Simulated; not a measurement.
Task: All-electron atom: Ac II in [Rn] 7s2. Calculated with a radial shooting solver on a logarithmic mesh with Libxc functionals: scalar-relativistic Kohn-Sham, r2SCAN, spin-polarised, spherical densities, finite nucleus; meta-GGA in the generalised Kohn-Sham scheme; Fermi nuclear charge, rms radius 5.6697 fm. Some entries of the table are withheld. Estimate them.

orbital,occ.,eigenvalue (hartree),<r^2> (bohr^2)
1s,2,-3936.625,(1)
2s,2,-728.2662,0.004310
2p,6,-611.8175,0.003792
3s,2,-182.3313,(2)
3p,6,-149.5929,0.02924
3d,10,-119.5934,0.02433
4s,2,-45.81415,0.1286
4p,6,-35.06468,0.1488
4d,10,-23.66986,0.1638
4f,14,-11.43185,0.1689
5s,2,-10.07332,0.5729
5p,6,-6.83497,0.7280
5d,10,-3.27079,1.051
6s,2,-1.79083,2.876
6p,6,-1.01883,4.312
7s,2,-0.34076,17.68
6d,0,-0.29500,11.24
7p,0,-0.19477,26.94

Result: 
(1) 1s <r^2> (bohr^2): 0.0002873
(2) 3s <r^2> (bohr^2): 0.02757

Run time: the run behind this took 0.28 s of wall time on one thread (processor not recorded).
